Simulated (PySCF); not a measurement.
**r2SCAN on Fm⁺ (fermium, charge +1)**

Configuration: [Rn] 5f11 7s2, one real determinant (an excited configuration). All numbers are calculated (PySCF 2.14, the spin-free X2C one-electron Hamiltonian (Gaussian nucleus), in cc-pVDZ-X2C).

```json
{
  "Total energy": "-34727.67 hartree",
  "One-electron energy": "-46973.13 hartree",
  "Hartree (Coulomb) energy": "12815.66 hartree",
  "Exchange-correlation energy": "-570.20 hartree",
  "⟨S²⟩": "3.7533",
  "⟨L²⟩": "34.014",
  "Sum of ⟨r⟩": "55.40 bohr",
  "Sum of ⟨r²⟩": "75.12 bohr²",
  "Traceless quadrupole moment −½Σ⟨3z² − r²⟩ along its main axis": "-0.0755 e·bohr²",
  "Langevin diamagnetic susceptibility": "-59.5 ×10⁻⁶ cm³/mol",
  "Time after the integrals": "about 11 core-seconds"
}
```

```json
{"shell": "1s α", "electrons": "1", "mean orbital energy (hartree)": "-5211.57149", "spread (hartree)": "0", "rms radius, mean of both spins (bohr)": "0.0134"}
{"shell": "1s β", "electrons": "1", "mean orbital energy (hartree)": "-5211.57116", "spread (hartree)": "0", "rms radius, mean of both spins (bohr)": "0.0134"}
{"shell": "2s α", "electrons": "1", "mean orbital energy (hartree)": "-1008.20163", "spread (hartree)": "0", "rms radius, mean of both spins (bohr)": "0.0543"}
{"shell": "2s β", "electrons": "1", "mean orbital energy (hartree)": "-1008.20108", "spread (hartree)": "0", "rms radius, mean of both spins (bohr)": "0.0543"}
{"shell": "2p α", "electrons": "3", "mean orbital energy (hartree)": "-820.37289", "spread (hartree)": "0.00111", "rms radius, mean of both spins (bohr)": "0.0524"}
{"shell": "2p β", "electrons": "3", "mean orbital energy (hartree)": "-820.37209", "spread (hartree)": "0.00105", "rms radius, mean of both spins (bohr)": "0.0524"}
{"shell": "3s α", "electrons": "1", "mean orbital energy (hartree)": "-262.23577", "spread (hartree)": "0", "rms radius, mean of both spins (bohr)": "0.139"}
{"shell": "3s β", "electrons": "1", "mean orbital energy (hartree)": "-262.21238", "spread (hartree)": "0", "rms radius, mean of both spins (bohr)": "0.139"}
{"shell": "3p α", "electrons": "3", "mean orbital energy (hartree)": "-210.66875", "spread (hartree)": "0.00521", "rms radius, mean of both spins (bohr)": "0.146"}
{"shell": "3p β", "electrons": "3", "mean orbital energy (hartree)": "-210.64394", "spread (hartree)": "0.00327", "rms radius, mean of both spins (bohr)": "0.146"}
{"shell": "3d α", "electrons": "5", "mean orbital energy (hartree)": "-167.47900", "spread (hartree)": "0.00670", "rms radius, mean of both spins (bohr)": "0.135"}
{"shell": "3d β", "electrons": "5", "mean orbital energy (hartree)": "-167.45954", "spread (hartree)": "0.00353", "rms radius, mean of both spins (bohr)": "0.135"}
{"shell": "4s α", "electrons": "1", "mean orbital energy (hartree)": "-70.62658", "spread (hartree)": "0", "rms radius, mean of both spins (bohr)": "0.297"}
{"shell": "4s β", "electrons": "1", "mean orbital energy (hartree)": "-70.61574", "spread (hartree)": "0", "rms radius, mean of both spins (bohr)": "0.297"}
{"shell": "4p α", "electrons": "3", "mean orbital energy (hartree)": "-53.66427", "spread (hartree)": "0.00792", "rms radius, mean of both spins (bohr)": "0.323"}
{"shell": "4p β", "electrons": "3", "mean orbital energy (hartree)": "-53.65744", "spread (hartree)": "0.00747", "rms radius, mean of both spins (bohr)": "0.323"}
{"shell": "4d α", "electrons": "5", "mean orbital energy (hartree)": "-37.33416", "spread (hartree)": "0.01128", "rms radius, mean of both spins (bohr)": "0.337"}
{"shell": "4d β", "electrons": "5", "mean orbital energy (hartree)": "-37.32541", "spread (hartree)": "0.00942", "rms radius, mean of both spins (bohr)": "0.337"}
{"shell": "4f α", "electrons": "7", "mean orbital energy (hartree)": "-21.41982", "spread (hartree)": "0.01627", "rms radius, mean of both spins (bohr)": "0.329"}
{"shell": "4f β", "electrons": "7", "mean orbital energy (hartree)": "-21.40039", "spread (hartree)": "0.02733", "rms radius, mean of both spins (bohr)": "0.329"}
{"shell": "5s α", "electrons": "1", "mean orbital energy (hartree)": "-16.65466", "spread (hartree)": "0", "rms radius, mean of both spins (bohr)": "0.602"}
{"shell": "5s β", "electrons": "1", "mean orbital energy (hartree)": "-16.58294", "spread (hartree)": "0", "rms radius, mean of both spins (bohr)": "0.602"}
{"shell": "5p α", "electrons": "3", "mean orbital energy (hartree)": "-11.21240", "spread (hartree)": "0.01559", "rms radius, mean of both spins (bohr)": "0.679"}
{"shell": "5p β", "electrons": "3", "mean orbital energy (hartree)": "-11.11702", "spread (hartree)": "0.01006", "rms radius, mean of both spins (bohr)": "0.679"}
{"shell": "5d α", "electrons": "5", "mean orbital energy (hartree)": "-5.65823", "spread (hartree)": "0.02872", "rms radius, mean of both spins (bohr)": "0.793"}
{"shell": "5d β", "electrons": "5", "mean orbital energy (hartree)": "-5.54838", "spread (hartree)": "0.01480", "rms radius, mean of both spins (bohr)": "0.793"}
{"shell": "6s α", "electrons": "1", "mean orbital energy (hartree)": "-2.72735", "spread (hartree)": "0", "rms radius, mean of both spins (bohr)": "1.32"}
{"shell": "6s β", "electrons": "1", "mean orbital energy (hartree)": "-2.64539", "spread (hartree)": "0", "rms radius, mean of both spins (bohr)": "1.32"}
{"shell": "6p α", "electrons": "3", "mean orbital energy (hartree)": "-1.41213", "spread (hartree)": "0.00838", "rms radius, mean of both spins (bohr)": "1.65"}
{"shell": "6p β", "electrons": "3", "mean orbital energy (hartree)": "-1.35969", "spread (hartree)": "0.00439", "rms radius, mean of both spins (bohr)": "1.65"}
{"shell": "5f α", "electrons": "7", "mean orbital energy (hartree)": "-0.70840", "spread (hartree)": "0.05012", "rms radius, mean of both spins (bohr)": "1.18"}
{"shell": "5f β", "electrons": "4", "mean orbital energy (hartree)": "-0.65196", "spread (hartree)": "0.03875", "rms radius, mean of both spins (bohr)": "1.18"}
{"shell": "7s α", "electrons": "1", "mean orbital energy (hartree)": "-0.41239", "spread (hartree)": "0", "rms radius, mean of both spins (bohr)": "3.63"}
{"shell": "7s β", "electrons": "1", "mean orbital energy (hartree)": "-0.40593", "spread (hartree)": "0", "rms radius, mean of both spins (bohr)": "3.63"}
```

⟨L²⟩ = 34.01 against 42 for a pure I term, so this real determinant mixes terms. Spin-orbit coupling, absent here, splits the open shell strongly.

Densities and radii are taken from the X2C orbitals without a picture-change correction, which distorts them close to the nucleus.
